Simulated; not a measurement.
Values are calculated unless marked as measured or tabulated.
Species: No XXI. Configuration: [Hg] 5f2.

Level of theory: scalar-relativistic Kohn-Sham, PBE, spin-polarised, spherical densities, finite nucleus; open shells are filled with parallel spins first (spin-orbit coupling, left out, can overturn this in heavy ions); Fermi nuclear charge, rms radius 5.9 fm (estimated from 0.836 A^(1/3) + 0.57 fm) (a radial shooting solver on a logarithmic mesh with Libxc functionals).

Energy parts (eV):
total: -990760.25
kinetic: 1225289.63
electron-nucleus: -2525117.39
Hartree: 324094.52
exchange-correlation: -15027.00

Orbitals (lengths in bohr, moments of r in powers of bohr):
orbital  occ.  eigenvalue (eV)      <r>
1s up       1        -150403.7  0.01161
1s down     1        -150403.7  0.01161
2s up       1        -29679.93  0.04870
2s down     1        -29679.91  0.04870
2p up       3        -23723.42  0.04692
2p down     3        -23723.40  0.04692
3s up       1        -8077.241   0.1261
3s down     1        -8076.689   0.1261
3p up       3        -6461.058   0.1328
3p down     3        -6460.465   0.1328
3d up       5        -5277.530   0.1216
3d down     5        -5277.058   0.1216
4s up       1        -2508.598   0.2698
4s down     1        -2508.268   0.2699
4p up       3        -1981.685   0.2953
4p down     3        -1981.408   0.2953
4d up       5        -1530.026   0.3046
4d down     5        -1529.705   0.3045
4f up       7        -1080.951   0.2926
4f down     7        -1080.429   0.2925
5s up       1        -918.8906   0.5371
5s down     1        -917.2266   0.5366
5p up       3        -743.0116   0.6023
5p down     3        -740.9710   0.6017
5d up       5        -578.2533   0.6682
5d down     5        -576.0058   0.6677
5f up       2        -417.3672   0.7580
5f down     0        -415.0634   0.7583
6s up       1        -440.8677   0.9883
6s down     1        -438.9826   0.9901

The highest occupied level is 5f up at -417.37 eV. Summed over all electrons, <r^2> = 15.13 bohr^2, which gives a Langevin (diamagnetic) susceptibility term of -12 x 10^-6 cm^3/mol. The density falls to 0.001 e/bohr^3 at r = 1.92 bohr.

Run time: the run behind this needed 0.33 s of wall time on one thread (processor not recorded).
